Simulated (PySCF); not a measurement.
Ga(H)2(Me)(OH2) (CH₇GaO), SMILES O.[GaH2][CH3] (of its parts, which are bonded in the computed structure), neutral, multiplicity 1.

The structure is a stationary point at ωB97X-D3(BJ)/def2-SVP.

The numbers are results of TDA-PBE0/def2-SVPD (PySCF), not measurements.

Vertical excitations.  State labels are in the subgroup Cs.

```csv
state,symmetry,energy (eV),λ (nm),f,main pairs
S1,A',5.59,222,0.011,HOMO→LUMO 98 %
S2,A",5.72,217,0.010,HOMO−1→LUMO 98 %
S3,A',6.84,181,0.017,HOMO→LUMO+1 97 %
S4,A",7.04,176,0.033,HOMO−1→LUMO+1 97 %
S5,A',7.46,166,0.154,"HOMO→LUMO+2 83 %, HOMO→LUMO+3 14 %"
S6,A",7.61,163,0.002,HOMO−1→LUMO+2 91 %
S7,A",7.79,159,0.013,HOMO→LUMO+4 94 %
S8,A',7.80,159,0.213,"HOMO→LUMO+3 82 %, HOMO→LUMO+2 13 %"
S9,A',7.94,156,0.033,HOMO−1→LUMO+4 97 %
S10,A",7.98,155,0.204,HOMO−1→LUMO+3 93 %
T1,A',5.39,230,0,HOMO→LUMO 93 %
T2,A",5.44,228,0,HOMO−1→LUMO 92 %
T3,A',6.56,189,0,HOMO→LUMO+1 89 %
T4,A",6.75,184,0,HOMO−1→LUMO+1 88 %
```
Triplets are in the Tamm–Dancoff approximation.
